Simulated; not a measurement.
Polarisability of the iodine ion I4+, [Kr] 4d10 5s2 5p1, at imaginary frequency. Calculated with a radial shooting solver on a logarithmic mesh with Libxc functionals: scalar-relativistic Kohn-Sham, exchange-only LDA, spin-unpolarised, spherical densities, finite nucleus; Fermi nuclear charge, rms radius 4.75 fm. Response by self-consistent Sternheimer equations with the Hartree and adiabatic exchange-only LDA kernel, the relativistic mass of each level held fixed and spin-orbit coupling left out.

w (hartree),alpha1(iw) (bohr^3)
0.00266,7.490
0.0143,7.487
0.0360,7.470
0.0697,7.413
0.118,7.273
0.186,6.980
0.280,6.440
0.413,5.586
0.605,4.457
0.892,3.246
1.35,2.185
2.12,1.365
3.59,0.7405
6.94,0.2938
17.5,0.06783

Static values: alpha1 = 7.490 bohr^3 (1.110 angstrom^3; uncoupled 13.37). C6 = 34.54, triple-dipole C9 = 177.7 atomic units. One-pole (London) frequency 4 C6 / (3 alpha1^2) = 0.821 hartree, against 1.606 for minus the highest occupied eigenvalue.

Run time: the run behind this took 0.62 s on one thread (processor not recorded).
